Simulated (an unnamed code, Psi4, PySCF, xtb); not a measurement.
Lewis adduct: BFH2 (SMILES BF) (first 4 atoms) with H2O (SMILES O); geometry from B3LYP-D3(BJ)/def2-TZVP, rigid monomers moved along the line of their centres of mass till B1···O5 is 1.61 Å.
(charge 0, multiplicity 1):
```xyz
7

B     -0.3208     0.5431     1.3224
F     -0.5859    -0.6921     0.7760
H      0.7139     1.0478     0.9814
H     -1.2811     1.2327     1.5314
O      0.0520     0.0933     2.8262
H      0.7968    -0.5241     2.8001
H     -0.6959    -0.3846     3.2119
```

Interaction energies are E(AB) − E(A) − E(B) at the monomers' geometry in the complex; basis-set methods are counterpoise corrected. Rows marked so take none.

Cores are frozen in the correlated methods. Rows in 6-31G* carry no dispersion term and start afresh at each structure (6-31G* with six Cartesian d functions). MP2/6-31G* freezes PySCF's default core.

Run with the unnamed code with Gaussian orbitals; Psi4 for SAPT; PySCF for 6-31G* rows, the dispersion terms; xtb for the GFN methods. Each number belongs to the level named beside it.

| level | interaction energy (kcal/mol) |
|---|---|
| GFN2-xTB | -17.86 |
| PBE/def2-TZVPPD | -14.60 |
| B3LYP-D3(BJ)/def2-TZVPPD | -14.16 |
| wB97X-V/def2-TZVPPD | -15.58 |
| MP2/6-31G* (no counterpoise) | -18.59 |
| SCS-MP2/aug-cc-pVDZ | -8.64 |
| CCSD/aug-cc-pVDZ | -9.58 |
| CCSD/aug-cc-pVTZ | -14.01 |
| SAPT0/jun-cc-pV(D+d)Z | ? |

### Question
Fill in the missing entries.

### Answer

- SAPT0/jun-cc-pV(D+d)Z, interaction energy (kcal/mol): -19.49
